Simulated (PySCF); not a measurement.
Ranking problems on computed properties.

Species are written as SMILES; each is one conformer at its optimised geometry, gas phase, non-relativistic unless stated; the electronic structure was computed with PySCF and density fitting.

Dipoles, sizes and rotational constants follow the conformer. The torsions of the flexible species, by atom-mapped SMILES:
- `[CH2:1]=[CH:2][CH2:3][C:4](=[S:5])[CH:6]=[CH2:7]`: C1–C2–C3–C4 -124°, C2–C3–C4–S5 -101°, C3–C4–C6–C7 -1°
- `[CH:1]#[C:2][c:3]1[o:4][cH:5][cH:6][c:7]1[CH2:8][CH3:9]`: C6–C7–C8–C9 91°
- `[CH3:1][S:2][CH:3]1[CH2:4][CH2:5]1`: C1–S2–C3–C4 -148°
- `[CH:1]#[C:2][C:3]1([CH2:4][SH:5])[CH2:6][CH2:7]1`: C2–C3–C4–S5 -64°, H–S5–C4–C3 -53°
- `[NH2:1][CH2:2][CH:3]([SiH3:4])[SiH3:5]`: N1–C2–C3–Si4 -166°, H–N1–C2–C3 -64°, H–N1–C2–C3 177°
- `[CH:1]#[C:2][C:3]#[C:4][C@H:5]([CH3:6])[C:7]([CH3:8])=[O:9]`: C4–C5–C7–C8 -56°
- `[CH3:1][S:2][C:3]1=[CH:4][CH:5]=[CH:6][CH2:7]1`: C1–S2–C3–C4 1°
- `[CH:1]#[C:2][CH2:3][CH2:4][C:5]([CH3:6])=[S:7]`: C2–C3–C4–C5 -69°, C3–C4–C5–C6 94°

Question: Rank by smallest rotational constant, highest first (GFN2-xTB).
A. `CSC1CC1`
B. `C#CC1(CS)CC1`
C. `c1c(CC)c(C#C)oc1`
D. `CC#C[C@H]1C=CC(=O)C1`
E. `C=CCC(=S)C=C`

Answer: A (2.271 GHz), B (1.276 GHz), E (1.130 GHz), C (0.997 GHz), D (0.756 GHz).

By how much do the two ends of that ranking differ?

By 1.515 GHz, between `CSC1CC1` and `CC#C[C@H]1C=CC(=O)C1`.

Question: Rank by dipole moment, highest first (PBE0/def2-SVPD at GFN2-xTB geometries).
A. `Cc1cccc(=O)cc1`
B. `CC#C[C@H]1C=CC(=O)C1`
C. `C#CCCC(C)=S`
D. `C(#C)c1occc1CC`
E. `C1CC(=CC=1)SC`
F. `C#CC#C[C@H](C)C(C)=O`
G. `NCC([SiH3])[SiH3]`

Answer: A (5.25 D), B (4.14 D), C (2.73 D), F (2.26 D), D (1.39 D), G (1.08 D), E (0.92 D).

Question: Rank by HOMO energy, lowest first (PBE0/def2-SVPD at GFN2-xTB geometries).
A. `C1(C[C@H](C=C1)C#CC)=O`
B. `C#Cc1occc1CC`
C. `Cc1ccsc1C`
D. `Cc1cccc(=O)cc1`
E. `CSC1=CC=CC1`

Answer: A (-7.15 eV), D (-6.82 eV), C (-6.40 eV), B (-6.30 eV), E (-5.58 eV).

Give the two extremes of that set in hartree.

`CC#C[C@H]1C=CC(=O)C1`: -0.263 Eh; `CSC1=CC=CC1`: -0.205 Eh.

Question: Rank by lowest triplet excitation (Tamm–Dancoff), highest first (TDA PBE0/def2-SVPD at GFN2-xTB geometries).
A. `C#Cc1occc1CC`
B. `C=CCC(=S)C=C`
C. `C1C(SC)=CC=C1`
D. `CC#C[C@H]1C=CC(=O)C1`
E. `C#CCCC(C)=S`
F. `C#CC#C[C@H](C)C(C)=O`
G. `c1c(C)ccc(cc1)=O`

Answer: F (3.68 eV), D (3.34 eV), A (3.22 eV), C (2.73 eV), G (2.40 eV), E (2.08 eV), B (1.63 eV).

By how much do the two ends of that ranking differ?

By 2.05 eV, between `C#CC#C[C@H](C)C(C)=O` and `C=CCC(=S)C=C`.

Question: Rank by electronic spatial extent ⟨r²⟩ about the centre of nuclear charge, highest first (PBE0/def2-SVPD at GFN2-xTB geometries).
A. `NCC([SiH3])[SiH3]`
B. `C#CC#C[C@H](C)C(C)=O`
C. `C#CCCC(C)=S`
D. `C#Cc1occc1CC`
E. `C1(CS)(C#C)CC1`
F. `c1cc(C)c(C)s1`

Answer: B (1605 bohr²), D (1190 bohr²), C (1046 bohr²), E (975 bohr²), A (912 bohr²), F (878 bohr²).

Question: Rank by lowest singlet excitation, highest first (TDDFT PBE0/def2-SVPD at GFN2-xTB geometries).
A. `CC#C[C@H]1C=CC(=O)C1`
B. `CC1=CC=CC(=O)C=C1`
C. `Cc1ccsc1C`
D. `C(CN)([SiH3])[SiH3]`
E. `CSC1=CC=CC1`

Answer: D (6.10 eV), C (5.55 eV), E (4.29 eV), A (3.80 eV), B (3.59 eV).

By how much do the two ends of that ranking differ?

By 2.51 eV, between `NCC([SiH3])[SiH3]` and `Cc1cccc(=O)cc1`.

Timing: 11 timed runs behind this (inputs of 13 to 17 atoms) took 19 to 73 s of wall time each (median 47 s), on one thread of various AMD EPYC, Arm Neoverse and Intel Xeon processors (where recorded). Some hosts were shared with other jobs, which can slow a run.
